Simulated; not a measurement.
Values are calculated unless marked as measured or tabulated.
Exchange energies: the exact (Fock) value of the Kohn-Sham orbitals and density-functional approximations, in hartree. Species: Rn3+ [Hg] 6p3; Th4+ [Rn]; Ar [Ar]; K [Ar] 4s1. Code: a radial shooting solver on a logarithmic mesh with Libxc functionals. Model: non-relativistic Kohn-Sham, LDA (Slater exchange, Perdew-Wang correlation), spin-polarised, spherical densities, point nucleus. Every spin shell is full or empty, so the densities are truly spherical. Functionals are evaluated on that one density, not self-consistently.

functional      Rn3+      Th4+        Ar         K
exact       -386.440  -414.638  -30.0926  -32.5944
LDA          -372.08   -399.48   -27.812   -30.162
PBEsol       -379.57   -407.35   -29.084   -31.518
revPBE       -385.32   -413.39   -30.045   -32.543
RPBE         -385.44   -413.51   -30.085   -32.585
WC           -383.99   -412.02   -29.645   -32.121
B86b         -386.30   -414.43   -30.117   -32.624
G96          -388.13   -416.44   -30.124   -32.632
APBE         -387.21   -415.39   -30.265   -32.782
TPSS         -384.61   -412.58   -30.151   -32.652
revTPSS      -382.86   -410.77   -29.941   -32.422
r2SCAN       -385.59   -413.63   -30.105   -32.599
MS2          -383.74   -411.70   -30.105   -32.601
Tao-Mo       -383.11   -411.03   -30.036   -32.525
TASK         -379.55   -407.30   -29.214   -31.622

Timing: 4 timed runs behind this took 0.23 to 0.47 s of wall time each, on one thread (processor not recorded).
